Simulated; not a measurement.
A set of 12 reactions (redistribution), with CCSD(T)/CBS values in kJ/mol:

```
                                                                                                 reaction      ΔE
`C[N](C)[Hf]([NH2])([NH2])[F]` + `[F][Ga]([F])[Br]` → `[NH2][Hf]([NH2])([F])[F]` + `C[N](C)[Ga]([F])[Br]`   -93.1
                                                  `OB[SiH2][AlH2]` + `BC#CN` → `BC#CBO` + `N[SiH2][AlH2]`  -135.1
                                          `FCO[SiH2]F` + `[SiH3]C(Cl)Br` → `F[SiH2]C(Cl)Br` + `FCO[SiH3]`    17.5
             `C[O][Al]([CH3])[F]` + `O[SiH](O)C[SiH](O)F` → `C[O][Al]([CH3])[OH]` + `O[SiH](O)C[SiH](F)F`    29.0
          `[NH2][GeH]([F])[SiH3]` + `C[S][Al]([Cl])[Cl]` → `C[S][GeH]([NH2])[F]` + `[SiH3][Al]([Cl])[Cl]`    57.2
                        `C[CH2][Al]([F])[Br]` + `N[Si](N)(N)Cl` → `[NH2][Al]([F])[Br]` + `CC[Si](N)(N)Cl`   -35.6
                `[Cl][In]([Br])[Br]` + `[F][SnH]([Cl])[Br]` → `[Br][In]([Br])[Br]` + `[F][SnH]([Cl])[Cl]`    -5.8
             `[CH3][SnH]([F])[SiH2]F` + `C[SiH2][SiH2]O` → `[CH3][SnH]([OH])[F]` + `C[SiH2][SiH2][SiH2]F`    51.7
              `[SiH3][O][Mg][N]([SiH3])[SiH3]` + `CS[Si]S` → `C[S][Mg][O][SiH3]` + `[SiH3]N([SiH3])[Si]S`     0.4
            `C[O][Ge]([F])([F])[O]C` + `C#C[SiH2]S[SiH3]` → `C#[C][Ge]([F])([F])[O]C` + `CO[SiH2]S[SiH3]`   -44.1
                          `CN([SiH3])[SiH2]F` + `Cl[SiH2]OC1CO1` → `[SiH3]OC1CO1` + `CN([SiH2]F)[SiH2]Cl`    -3.7
                                  `[CH3][Cd][CH3]` + `[NH2][Cd][Cl]` → `[CH3][Cd][NH2]` + `[CH3][Cd][Cl]`   -17.9
```

Gas-phase electronic energies from the program, PBE0-D4/def2-TZVP geometries. CCSD(T)/CBS adds triple-zeta CCSD(T) − MP2 to the extrapolated MP2 energy (def2 sets, frozen cores). This one scheme is used for every species. DFT in def2-TZVPP. B3LYP here is the variant with VWN-RPA as its local correlation; programs differ in this. Elements past krypton have def2 core potentials. For Br, Cd, Ga, Ge, Hf, In, Mg, Sn outer-core shells are correlated without core-valence functions, which leaves a few kJ/mol of doubt a bond. Scalar relativity is left out up to krypton. Each species was taken in one conformer, which may not be the lowest.

Give the mean, mean absolute and largest difference (level minus CCSD(T)/CBS, kJ/mol) for: PBE-D4, B3LYP-D4, ωB97M-V, B2PLYP, PBE0, B3LYP, HF/def2-TZVPP, CCSD/def2-TZVPP, HF/def2-QZVPP, MP2/def2-QZVPP, SCS-MP2/def2-QZVPP, HF/CBS(def2), MP2/CBS(def2), CCSD/CBS(def2). (Estimate.)

The calculation gave: 
```tsv
level	mean	mean absolute	largest
PBE-D4	3.4	6.2	42.3
B3LYP-D4	1.3	3.2	17.3
ωB97M-V	0.8	3.0	-10.2
B2PLYP	1.1	2.2	7.1
PBE0	3.2	4.5	32.8
B3LYP	2.4	3.6	17.3
HF/def2-TZVPP	-0.3	5.0	16.6
CCSD/def2-TZVPP	-0.2	2.2	-7.2
HF/def2-QZVPP	-0.3	5.2	16.6
MP2/def2-QZVPP	-0.1	2.1	-7.1
SCS-MP2/def2-QZVPP	-0.4	2.4	-11.0
HF/CBS(def2)	-0.2	5.3	16.6
MP2/CBS(def2)	-0.1	2.0	-8.1
CCSD/CBS(def2)	-0.2	1.1	3.8
```

The largest T1 diagnostic in the set is 0.016, for `BC#CBO` (customary mark 0.02).

CCSD(T)/CBS is a level of theory with its own doubt, and the functionals carry their triple-zeta basis error, so these figures describe this set and don't rank the functionals.

Wall-clock times of runs on species here (4 to 17 atoms): PBE-D4/def2-TZVPP single point (48 runs), 0.75 to 11 s each on 2 to 4 threads, plus one NVIDIA H100 GPU for 10 of the runs; B3LYP-D4/def2-TZVPP single point (48 runs), 1.3 to 25 s each on 2 to 4 threads, plus one NVIDIA H100 GPU for 10 of the runs; CCSD(T)/def2-QZVPP single point (2 runs), 5 to 14 s each on one NVIDIA H100 GPU, with 2 threads; wB97M-V/def2-TZVPP single point (48 runs), 3.4 to 34 s each on 2 to 4 threads, plus one NVIDIA H100 GPU for 10 of the runs; PBE0-D4/def2-TZVP relaxation (48 runs), 5.5 s to 2.9 min each on 2 to 4 threads, plus one NVIDIA H100 GPU for 13 of the runs; PBE0-D4/def2-TZVP vibrational analysis (32 runs), 21 s to 7.4 min each on 2 to 4 threads, plus one NVIDIA H100 GPU for 5 of the runs. They ran on various AMD EPYC, Arm Neoverse and Intel Xeon processors (where recorded). Some hosts and some GPUs were shared, and the program was a development build.
